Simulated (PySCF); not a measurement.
# Electron correlation in Ra⁶⁷⁺ (radium, charge +67)

[Ar] 3d3, high-spin 4F determinant. Calculation: PySCF 2.14, in an even-tempered Gaussian basis (17 s from 20 bohr⁻², ratio 2.5; 13 p from 26 bohr⁻², ratio 2.5; 7 d from 26 bohr⁻², ratio 2.5; 4 f from 95 bohr⁻², ratio 2.7; 3 g from 140 bohr⁻², ratio 2.7); scalar relativity by spin-free X2C-1e. Frozen: [Ne]; 11 electrons correlated; the 27 highest virtual orbitals of each spin left out.

| level | correlation energy (mhartree) |
| --- | --- |
| CCSD | -509.20 |
| (T) | -0.82 |
| CCSD(T) | -510.02 |

Diagnostics: T1 = 0.00011, D1 = 0.0002, largest double amplitude 0.019.

Problem. Is a single reference adequate?

Solution. Yes, within this model without spin-orbit coupling: T1 lies below 0.03 and no double amplitude reaches 0.07.

At this charge the one-electron X2C treatment keeps the bare 1/r₁₂, with no two-electron picture change or Breit term. The effect here is smaller than on the frozen 1s shell; and a scalar Hamiltonian misses the large spin-orbit splitting of the p shells, which matters for ns² → np² pairs.

Spin-orbit coupling is strong in this species, so the high-spin LS determinant is a model state.

The PySCF run behind this took 60 s (wall time) on one thread of Intel Xeon 6975P-C. The host was shared, so the time is rough. Work shared with other runs, such as the integrals, isn't counted.
